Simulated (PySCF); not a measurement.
Compound: C8H12.
Z-matrix (Å and degrees, GFN2-xTB geometry), rows numbered from 1:
```
C 
C   1  1.4860
C   2  1.3295  1  130.06
C   3  1.5074  2  107.81  1  -175.99
C   4  1.5469  3  105.81  2    70.58
C   5  1.5402  4  102.79  3   -67.19
C   2  1.5141  1  123.06  3  -175.61
C   7  1.5311  2  100.69  1  -149.97
H   1  1.0872  2  110.83  3    -1.96
H   1  1.0903  2  110.45  3  -122.77
H   1  1.0902  2  110.13  3   118.54
H   3  1.0749  2  127.93  1    -0.16
H   4  1.0876  3  116.10  2  -161.45
H   5  1.0891  4  111.40  3    53.42
H   5  1.0901  4  110.44  3   173.85
H   6  1.0896  5  112.44  4   119.58
H   6  1.0899  5  111.37  4  -118.62
H   7  1.0878  2  115.86  1   -22.16
H   8  1.0893  4  112.89  3   -66.26
H   8  1.0891  4  113.65  3   167.91
```

A PySCF run (density fitting, gas phase, GFN2-xTB geometry) gave HOMO -6.39 eV, LUMO 0.96 eV, dipole 0.32 D and E = -311.693 Eh.

Task: Which of these levels was it?
A. PBE0/cc-pVDZ
B. PBE0/6-31G-J
C. PBE0/def2-SVPD
D. CAM-B3LYP/pcSseg-1
E. KT2/def2-SVPD

Result: A. It is PBE0/cc-pVDZ. All candidates on this geometry:

```csv
level and settings,kind,basis functions,SCF cycles,E (Eh),HOMO (eV),LUMO (eV),dipole (D)
"KT2/def2-SVPD, level shift 0.2 Eh",GGA,256,10,-317.4009,-5.45,-0.34,0.30
PBE0/def2-SVPD,global hybrid,256,13,-311.4686,-6.51,0.66,0.31
"PBE0/cc-pVDZ, grid level 1",global hybrid,172,10,-311.6928,-6.39,0.96,0.32
"PBE0/6-31G-J, energy threshold 1e-06 Eh",global hybrid,144,7,-311.6499,-6.33,1.18,0.32
"CAM-B3LYP/pcSseg-1, damping 0.1 at the start, DIIS from the seventh cycle",range-separated hybrid,196,12,-311.8234,-7.83,1.93,0.31
```

The nearest other candidate, by the summed differences of HOMO and LUMO, is PBE0/6-31G-J: its HOMO differs by +0.06 eV and its LUMO by +0.22 eV. Cycle counts include a coarse-grid stage where the run had one. KT2 was designed for NMR shieldings or shifts; total energies of different functionals aren't comparable.

Wall-clock times with 20 atoms in the input: PBE0/6-31G-J NMR shielding, 20 s; PBE0/cc-pVDZ indirect spin-spin coupling, 33 s; CAM-B3LYP/pcSseg-1 NMR shielding, 44 s; TDDFT KT2/def2-SVPD, 57 s; TDDFT PBE0/def2-SVPD, 59 s. They ran on one thread of Arm Neoverse V1. The times give a sense of scale, and aren't a controlled comparison. The hosts were shared, so the times are rough.
